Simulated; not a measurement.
Reactions of C3H8Cl3NSi (`CC(C)N[Si](Cl)(Cl)Cl`).

Isolated molecules relaxed with PBE0-D4/def2-TZVP; ΔE leaves out vibrations. CBS: MP2 limit from def2 TZ/QZ plus the TZ coupled-cluster correction, frozen cores. This one scheme is used for every species. DFT in def2-TZVPP. Elements past krypton have def2 core potentials. For Br, In outer-core shells are correlated without core-valence functions, which leaves a few kJ/mol of doubt a bond. Scalar relativity is left out up to krypton. Each species was taken in one conformer, which may not be the lowest.

```csv
reaction,CCSD(T)/CBS(def2) (kJ/mol)
`CC(C)N[Si](Cl)(Cl)Cl` + `O[SiH3]` → `[SiH3]O[Si](Cl)(Cl)Cl` + `CC(C)N`,-51
`CC(C)N[Si](Cl)(Cl)Cl` → `N[Si](Cl)(Cl)Cl` + `C=CC`,?
`CC(C)N[Si](Cl)(Cl)Cl` + `O[Si](F)(F)F` → `F[Si](F)(F)O[Si](Cl)(Cl)Cl` + `CC(C)N`,-40
`CC(C)N[Si](Cl)(Cl)Cl` + HBr → `Cl[Si](Cl)(Cl)Br` + `CC(C)N`,-8
`CC(C)N[Si](Cl)(Cl)Cl` + `CC(C)(C)N` → `CC(C)NC(C)(C)C` + `N[Si](Cl)(Cl)Cl`,17
`CC(C)N[Si](Cl)(Cl)Cl` + `CC#N` → `N#C[Si](Cl)(Cl)Cl` + `CNC(C)C`,123
`CC(C)N[Si](Cl)(Cl)Cl` + `[F][Al]([F])[Br]` → `Cl[Si](Cl)(Cl)Br` + `CC(C)[NH][Al]([F])[F]`,?
`CC(C)N[Si](Cl)(Cl)Cl` + NH₃ → `N[Si](Cl)(Cl)Cl` + `CC(C)N`,11
`CC(C)N[Si](Cl)(Cl)Cl` + `CO[Si](F)(F)F` → `F[Si](F)(F)O[Si](Cl)(Cl)Cl` + `CNC(C)C`,?
`CC(C)N[Si](Cl)(Cl)Cl` + `[OH][InH2]` → `CC(C)[O][InH2]` + `N[Si](Cl)(Cl)Cl`,16
```

Question: Fill in the missing values. (An estimate is asked.)

Answer: Computed: `CC(C)N[Si](Cl)(Cl)Cl` → `N[Si](Cl)(Cl)Cl` + `C=CC`: +83.0 kJ/mol; `CC(C)N[Si](Cl)(Cl)Cl` + `[F][Al]([F])[Br]` → `Cl[Si](Cl)(Cl)Br` + `CC(C)[NH][Al]([F])[F]`: +55.8 kJ/mol; `CC(C)N[Si](Cl)(Cl)Cl` + `CO[Si](F)(F)F` → `F[Si](F)(F)O[Si](Cl)(Cl)Cl` + `CNC(C)C`: -63.3 kJ/mol.

Largest T1 diagnostic: 0.017, for `[OH][InH2]`.

Wall-clock times of runs on species here (2 to 25 atoms): PBE0-D4/def2-TZVPP single point (21 runs), 0.46 to 6.5 s each on 2 to 6 threads, plus one NVIDIA H100 GPU for 6 of the runs; PBE0-D4/def2-TZVP vibrational analysis (18 runs), 3.5 s to 5.1 min each on 2 to 4 threads, plus one NVIDIA H100 GPU for 3 of the runs. They ran on various AMD EPYC, Arm Neoverse and Intel Xeon processors (where recorded). Some hosts and some GPUs were shared, and the program was a development build.
